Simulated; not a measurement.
One group Y is varied and pulled off as a radical: Y-Sb(OH)2. Isolated molecules, 0 K electronic values unless said otherwise. Each species was relaxed from one start; no search for lower structures was made at this level. In the def2 sets, heavy atoms carry core potentials. Strings in code marks are SMILES.

All values below come from PBE0-D3(BJ)/def2-TZVP // B3LYP-D3(BJ)/def2-SVP. All candidates: neutral, multiplicity 1.

| Property | Result |
|---|---|
| HOMO | -6.88 eV |
| HOMO–LUMO gap | 6.05 eV |
| vertical ionisation energy (Delta-SCF) | 8.66 eV |

Which member has these values?
A) `[OH][Sb]([OH])[CH]1CCCC1`
B) `C=C[CH2][Sb]([OH])[OH]`
C) `[CH3][Sb]([OH])[OH]` (O–Sb–O–H torsion -90°, O–Sb–O–H torsion -51°)
D) `[OH][Sb]([OH])[CH2]C(F)(F)F`

A, `[OH][Sb]([OH])[CH]1CCCC1`. The others give `[OH][Sb]([OH])[CH2]C(F)(F)F`: -7.89 eV, 6.77 eV, 9.86 eV; `C=C[CH2][Sb]([OH])[OH]`: -6.74 eV, 5.71 eV, 8.52 eV; `[CH3][Sb]([OH])[OH]` (O–Sb–O–H torsion -90°, O–Sb–O–H torsion -51°): -7.36 eV, 6.62 eV, 9.42 eV
